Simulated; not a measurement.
Reaction (silylene formation by 1,1-elimination): `OCC[SiH2]Cl` → `CCO` + `[SiH]Cl`

Calculated with an electronic-structure code (gas phase, PBE0-D4/def2-TZVP geometries, no zero-point term in ΔE). CCSD(T)/CBS adds triple-zeta CCSD(T) − MP2 to the extrapolated MP2 energy (def2 sets, frozen cores). This one scheme is used for every species. DFT in def2-TZVPP. One conformer a species, not always the lowest.

`OCC[SiH2]Cl`:

```xyz
12

O    -1.917    0.809   -1.240
C    -1.084   -0.079   -0.524
C     0.172    0.589    0.013
Si    1.247   -0.509    1.071
Cl    1.929   -2.102   -0.048
H    -1.440    1.108   -2.019
H    -0.814   -0.947   -1.140
H    -1.696   -0.449    0.302
H    -0.107    1.460    0.618
H     0.789    0.961   -0.813
H     0.488   -1.071    2.215
H     2.433    0.230    1.566
```

`CCO`:

```xyz
9

C     0.616   -0.498    0.453
C    -0.156    0.267   -0.599
O    -1.517    0.442   -0.264
H     1.651   -0.657    0.138
H     0.156   -1.471    0.636
H     0.641    0.051    1.400
H    -0.156   -0.284   -1.543
H     0.326    1.236   -0.793
H    -1.562    0.915    0.571
```

`[SiH]Cl`:

Z-matrix (Å, degrees):
```
Si
Cl 1 2.077
H 1 1.529 2 94.7
```

```json
{"level": "BLYP-D4", "ΔE (eV)": "1.77"}
{"level": "B97M-V", "ΔE (eV)": "1.96"}
{"level": "r2SCANh-D4", "ΔE (eV)": "2.19"}
{"level": "PBE", "ΔE (eV)": "1.86"}
{"level": "r2SCANh", "ΔE (eV)": "2.16"}
{"level": "SCS-MP2/def2-TZVPP", "ΔE (eV)": "2.04"}
{"level": "HF/def2-QZVPP", "ΔE (eV)": "1.84"}
{"level": "CCSD/CBS(def2)", "ΔE (eV)": "2.00"}
```

**Question.** What does CCSD(T)/CBS give? (An estimate is asked.)

**Answer.** Computed: +2.03 eV. The listed levels differ from it by -0.26, -0.07, 0.16, -0.17, 0.13, 0.01, -0.19, -0.03 eV.

**Question.** What do rigid-rotor, harmonic-oscillator terms from PBE0-D4/def2-TZVP frequencies (298.15 K, 1 bar) make of the CCSD(T)/CBS value? (Estimate.)

**Answer.** Computed: ΔZPE = -0.05 eV, ΔH = +2.01 eV, ΔS = 163 J/(mol·K), ΔG = +1.51 eV.

Largest T1 diagnostic among the species: 0.013.

From PBE to PBE0 (25 % exact exchange), in def2-TZVPP and without D4, ΔE moves by +0.15 eV. Leaving LDA and LC-ωPBE aside and taking each functional with its dispersion term where it has one, the values, not all of them listed here, spread over 0.45 eV, from BLYP-D4 to r2SCAN0-D4. LDA lies +0.38 eV from PBE without D4.

CCSD(T)/CBS has its own doubt, a few kJ/mol and more with outer-core shells, so smaller differences from it don't rank the levels.

Wall times of runs on species here (3 to 12 atoms): BLYP-D4/def2-TZVPP single point (3 runs), 1.2 to 3.2 s each; LC-wPBE/def2-TZVPP single point (2 runs), 2.2 to 4.3 s each; r2SCANh-D4/def2-TZVPP single point (3 runs), 2 to 11 s each; PBE0-D4/def2-TZVP relaxation (3 runs), 5.5 to 22 s each; MP2/def2-QZVPP single point (2 runs), 15 to 29 s each; PBE0-D4/def2-TZVP vibrational analysis (3 runs), 11 s to 3.6 min each. They ran on 2 to 4 threads of Arm Neoverse V1 (where recorded). Some hosts were shared, so the times are rough. The program was a development build.
